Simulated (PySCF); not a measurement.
Several orderings of computed values.

Each SMILES stands for a single optimised conformer of the isolated species (atoms past krypton carry core potentials, spin–orbit coupling is left out); the electronic structure was computed with PySCF and density fitting.

The conformers computed, where there is a choice (atom-mapped SMILES and torsion angles):
- `[CH3:1][O:2][c:3]1[cH:4][cH:5][o:6][c:7]1[C:8](=[O:9])[Br:10]`: C1–O2–C3–C4 0°, O6–C7–C8–O9 -179°
- `[CH3:1][Si:2]([CH3:3])([CH3:4])[C:5]([F:6])([F:7])[F:8]`: C1–Si2–C5–F6 180°
- `[CH3:1][S:2][c:3]1[cH:4][cH:5][c:6]([F:7])[cH:8][cH:9]1`: C1–S2–C3–C4 2°
- `[CH3:1][O:2][c:3]1[cH:4][o:5][c:6]([C:7](=[O:8])[Br:9])[cH:10]1`: C1–O2–C3–C4 179°, O5–C6–C7–O8 -179°
- `[CH3:1][CH:2][O:3][CH2:4][CH3:5]`: C1–C2–O3–C4 -179°, C2–O3–C4–C5 76°

(1) Rank by lowest singlet excitation, highest first (TDDFT B3LYP/def2-SVPD at PBE0-D3(BJ)/def2-SVP geometries).
A. `C[Si](C(F)(F)F)(C)C`
B. `[F][W]([F])(=[S])=[S]`
C. `[SiH3]C#C[SiH3]`
D. `COC1=C(C(=O)Br)OC=C1`

(2) Rank by electronic spatial extent ⟨r²⟩ about the centre of nuclear charge, lowest first (B3LYP/def2-SVPD at PBE0-D3(BJ)/def2-SVP geometries).
A. `c1coc(c1OC)C(Br)=O`
B. `C[Si](C)(C)C(F)(F)F`
C. `CSC1=CC=C(F)C=C1`
D. `[SiH3]C#C[SiH3]`

(3) Rank by smallest rotational constant, highest first (PBE0-D3(BJ)/def2-SVP).
A. `COc1coc(C(=O)Br)c1`
B. `[F][W]([F])(=[S])=[S]`
C. `CCO[CH]C` [radical]
D. `C=[C]C=O` [radical]
E. `COc1ccoc1C(=O)Br`
F. `[SiH3]C#C[SiH3]`

(4) By how much do the two ends of that ranking differ?

(5) Rank by dipole moment, highest first (B3LYP/def2-SVPD at PBE0-D3(BJ)/def2-SVP geometries).
A. `C[Si](C)(C)C(F)(F)F`
B. `COc1ccoc1C(=O)Br`
C. `Fc1ccc(SC)cc1`
D. `[SiH3]C#C[SiH3]`
E. `[F][W]([F])(=[S])=[S]`

(6) By how much do the two ends of that ranking differ?

(7) Rank by HOMO energy, highest first (B3LYP/def2-SVPD at PBE0-D3(BJ)/def2-SVP geometries).
A. `[SiH3]C#C[SiH3]`
B. `[CH3][Sn]([CH3])([N]1CCCC1)[CH3]`
C. `C[Si](C)(C)C(F)(F)F`
D. `COC1=C(C(=O)Br)OC=C1`

(8) By how much do the two ends of that ranking differ?

(9) Rank by static isotropic polarisability, highest first (B3LYP/def2-SVPD at PBE0-D3(BJ)/def2-SVP geometries).
A. `[SiH3]C#C[SiH3]`
B. `[CH3][Sn]([CH3])([CH3])[N]1CCCC1`
C. `C[Si](C)(C)C(F)(F)F`
D. `c1cc(ccc1F)SC`
E. `COc1ccoc1C(=O)Br`

## Answers

(1) A (7.97 eV), C (5.48 eV), D (4.29 eV), B (2.99 eV).

(2) D (934 bohr²), B (1167 bohr²), C (1657 bohr²), A (2315 bohr²).

(3) D (4.274 GHz), C (2.403 GHz), B (1.599 GHz), F (1.255 GHz), E (0.430 GHz), A (0.367 GHz).

(4) By 3.907 GHz, between `C=[C]C=O` [doublet state] and `COc1coc(C(=O)Br)c1`.

(5) B (6.58 D), A (3.04 D), C (1.99 D), E (0.38 D), D (0.00 D).

(6) By 6.58 D, between `COc1ccoc1C(=O)Br` and `[SiH3]C#C[SiH3]`.

(7) B (-5.49 eV), D (-6.95 eV), A (-7.93 eV), C (-8.71 eV).

(8) By 3.22 eV, between `[CH3][Sn]([CH3])([CH3])[N]1CCCC1` and `C[Si](C)(C)C(F)(F)F`.

(9) B (133.6 au), E (111.2 au), D (105.2 au), A (82.7 au), C (78.0 au).

Wall time of the runs: PBE0-D3(BJ)/def2-SVP geometry optimisation (6 runs, 5 to 15 atoms), 16 s to 5.9 min each; TDDFT B3LYP/def2-SVPD (6 runs, 5 to 26 atoms), 32 s to 15 min each. They ran on one thread of various AMD EPYC, Arm Neoverse and Intel Xeon processors (where recorded). Each time covers all that its run computed. Some hosts were shared with other jobs.
